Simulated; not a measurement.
The numbers below are computed, except where a source is named.
Minus the highest occupied eigenvalue as an estimate of the ionisation energy, La20+ to La39+. The LB94 potential has the -1/r tail that LDA and GGA lack but no energy functional. Level of theory: scalar-relativistic Kohn-Sham, LB94 model potential, spin-polarised, spherical densities, finite nucleus; open shells are filled with parallel spins first (spin-orbit coupling, left out, can overturn this in heavy ions); Fermi nuclear charge, rms radius 4.855 fm (a radial shooting solver on a logarithmic mesh with Libxc functionals).

species      configuration     HOMO  -e(HOMO) (eV)  <r> (bohr)  IE, NIST (eV)       kind
La20+             [Kr] 4d1    4d up         565.66       0.654            566     theory
La21+                 [Kr]       4p         704.41       0.627            696     theory
La22+    [Ar] 3d10 4s2 4p5  4p down         740.91       0.620            731     theory
La23+    [Ar] 3d10 4s2 4p4  4p down         778.00       0.613            770     theory
La24+    [Ar] 3d10 4s2 4p3    4p up         818.76       0.610            806     theory
La25+    [Ar] 3d10 4s2 4p2    4p up         856.75       0.603            865     theory
La26+    [Ar] 3d10 4s2 4p1    4p up         895.30       0.597            906     theory
La27+        [Ar] 3d10 4s2       4s         1010.2       0.577            995     theory
La28+        [Ar] 3d10 4s1    4s up         1051.7       0.572         1039.1  semi-emp.
La29+            [Ar] 3d10       3d         1796.0       0.252           1800     theory
La30+             [Ar] 3d9  3d down         1883.0       0.249           1884     theory
La31+             [Ar] 3d8  3d down         1971.4       0.246           1974     theory
La32+             [Ar] 3d7  3d down         2061.1       0.243           2069     theory
La33+             [Ar] 3d6  3d down         2152.0       0.241           2162     theory
La34+             [Ar] 3d5    3d up         2263.7       0.238           2259     theory
La35+             [Ar] 3d4    3d up         2358.9       0.235           2377     theory
La36+             [Ar] 3d3    3d up         2455.3       0.233           2473     theory
La37+             [Ar] 3d2    3d up         2553.0       0.230           2577     theory
La38+             [Ar] 3d1    3d up         2651.8       0.228           2674     theory
La39+                 [Ar]       3p         2976.6       0.256           2950     theory

Reference values: NIST Atomic Spectra Database (exp. = measured, semi-emp. = semi-empirical, theory = theoretical value adopted there). Open shells are spherical and high-spin; term and fine-structure splittings are not resolved. Spin-orbit splitting is averaged out at the scalar-relativistic level.

Timing: 20 timed runs behind this needed 0.08 to 0.14 s of wall time each (median 0.11 s), on one thread (processor not recorded).
